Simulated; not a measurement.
Coulomb parameter of the 5f shell of the americium ion Am2+ in the model configuration [Rn] 5f5.5 7s1.5, as a second difference U = [E(n + 0.5) + E(n - 0.5) - 2 E(n)] / (0.5)^2 with all orbitals relaxed. "Bare": the charge of the atom changes with n. "Screened": the 7s shell takes up the change at fixed total charge, which measures U(5f,5f) + U(7s,7s) - 2 U(5f,7s). Calculated with a radial shooting solver on a logarithmic mesh with Libxc functionals: scalar-relativistic Kohn-Sham, r2SCAN, spin-unpolarised, spherical densities, finite nucleus; meta-GGA in the generalised Kohn-Sham scheme; Fermi nuclear charge, rms radius 5.9048 fm.

case              configuration  E - E(n) (eV)
start          [Rn] 5f5.5 7s1.5          0.000
bare +0.5        [Rn] 5f6 7s1.5        -10.331
bare -0.5        [Rn] 5f5 7s1.5         13.790
screened +0.5      [Rn] 5f6 7s1         -2.985
screened -0.5      [Rn] 5f5 7s2          3.964

U(bare) = 13.835 eV, U(screened by 7s) = 3.915 eV, against the Slater integral F0(5f,5f) = 20.242 eV with frozen orbitals.

Timing: 5 timed runs behind this took 0.17 s of wall time each, on one thread (processor not recorded).
